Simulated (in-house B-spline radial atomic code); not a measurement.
Radial electron density of Cf²⁺, [Rn] 5f10. All numbers are computed (scalar-relativistic (X2C) LC-wPBE, spin-polarised, spherical fractional occupations, exact exchange averaged over the configuration; Fermi nucleus of rms radius 5.84348 fm) with a B-spline radial code for spherical atoms, not measured.

One-electron X2C: radii and densities carry no picture-change correction, so inner-shell <1/r> comes out high (for 1s by about 2 % at Z = 33, 5 % at 54, 10 % at 75, 30 % at 118) and <r> low.

Columns: r (bohr), 4πr²n(r) (electrons per bohr), bar.

```
0.000204    9.501 ##
0.000254    12.36 ###
0.000316     15.9 ####
0.000393    20.29 #####
0.000488    25.67 ######
0.000607    32.33 #######
0.000755    40.41 #########
0.000939    50.11 ###########
 0.00117    61.66 ##############
 0.00145    74.65 #################
 0.00181    89.69 ####################
 0.00225    105.6 ########################
 0.00279    121.5 ###########################
 0.00347    136.7 ###############################
 0.00432      149 #################################
 0.00537    156.4 ###################################
 0.00668    157.3 ###################################
 0.00831    151.3 ##################################
  0.0103    140.4 ###############################
  0.0129      129 #############################
   0.016    125.5 ############################
  0.0199    135.8 ##############################
  0.0247    159.4 ####################################
  0.0308      186 ##########################################
  0.0382    196.8 ############################################
  0.0476      183 #########################################
  0.0592    159.4 ####################################
  0.0736    156.3 ###################################
  0.0915    179.2 ########################################
   0.114      190 ##########################################
   0.142    158.4 ###################################
   0.176    123.4 ############################
   0.219      129 #############################
   0.272    141.2 ################################
   0.339    109.8 #########################
   0.421    65.18 ###############
   0.524     49.2 ###########
   0.651       47 ###########
    0.81    36.69 ########
    1.01    24.37 #####
    1.25    16.76 ####
    1.56    10.78 ##
    1.94     5.59 #
    2.41    2.128 
       3   0.5627 
    3.73   0.1048 
    4.63  0.01344 
    5.76 0.001154
```

On this grid the curve has 4 maxima, near 0.00668, 0.0382, 0.114, 0.272 bohr.

The 6p up radial function P(r) = rR(r), positive near the nucleus:

| r (bohr) | P |
| --- | --- |
| 0.000316 | 0.001 |
| 0.000488 | 0.001746 |
| 0.000755 | 0.00308 |
| 0.00117 | 0.00552 |
| 0.00181 | 0.009993 |
| 0.00279 | 0.01811 |
| 0.00432 | 0.03286 |
| 0.00668 | 0.05811 |
| 0.0103 | 0.0971 |
| 0.016 | 0.1472 |
| 0.0247 | 0.1807 |
| 0.0382 | 0.1355 |
| 0.0592 | -0.04455 |
| 0.0915 | -0.2329 |
| 0.142 | -0.07833 |
| 0.219 | 0.3077 |
| 0.339 | 0.05877 |
| 0.524 | -0.4849 |
| 0.81 | 0.06846 |
| 1.25 | 0.8728 |
| 1.94 | 0.7238 |
| 3 | 0.2272 |
| 4.63 | 0.02472 |

Time and hardware: the run behind this took 12 s of wall time on one thread (processor not recorded).
